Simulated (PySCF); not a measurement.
C₂H₆ClFSi, SMILES C[Si](C)(F)Cl. Atoms are numbered in the order given.

```xyz
11

C      0.9996    -0.6883     1.5644
Si     0.3312     0.0454     0.0000
C      0.9996    -0.6883    -1.5644
F      0.6619     1.6378     0.0000
Cl    -1.7307    -0.1217     0.0000
H      0.5607    -0.1913     2.4423
H      0.7628    -1.7615     1.6231
H      2.0936    -0.5705     1.6090
H      0.5607    -0.1913    -2.4423
H      0.7628    -1.7615    -1.6231
H      2.0936    -0.5705    -1.6090
```
Charge 0, spin multiplicity 1.

The structure is a stationary point at PBE0-D3(BJ)/def2-SVP.

Method: ωB97X/def2-TZVP in PySCF.

ESP charges are fitted to the potential on shells at 1.4 to 2.0 van der Waals radii. Atomic charges (e):

| atom | meta-Löwdin | IAO | ESP fit | Mulliken | Löwdin |
|---|---|---|---|---|---|
| C1 | -0.62 | -0.76 | -0.74 | -0.49 | -0.43 |
| Si2 | 1.26 | 1.42 | 0.86 | 0.70 | -0.17 |
| C3 | -0.62 | -0.76 | -0.74 | -0.49 | -0.43 |
| F4 | -0.51 | -0.54 | -0.32 | -0.33 | 0.00 |
| Cl5 | -0.32 | -0.35 | -0.24 | -0.25 | 0.23 |
| H6 | 0.14 | 0.17 | 0.19 | 0.15 | 0.14 |
| H7 | 0.14 | 0.16 | 0.19 | 0.14 | 0.14 |
| H8 | 0.13 | 0.16 | 0.21 | 0.14 | 0.14 |
| H9 | 0.14 | 0.17 | 0.19 | 0.15 | 0.14 |
| H10 | 0.14 | 0.16 | 0.19 | 0.14 | 0.14 |
| H11 | 0.13 | 0.16 | 0.21 | 0.14 | 0.14 |

Q: Give the Mayer and Wiberg (Löwdin basis) orders of the bonds. (The exact figures need the calculation; the answer reports its results.)

A: 
```csv
bond,Mayer,Wiberg
C1–Si2,1.01,1.21
Si2–C3,1.01,1.21
Si2–F4,1.09,1.66
Si2–Cl5,1.15,1.75
C1–H6,0.95,0.89
C1–H7,0.94,0.89
C1–H8,0.95,0.89
C3–H9,0.95,0.89
C3–H10,0.94,0.89
C3–H11,0.95,0.89
```
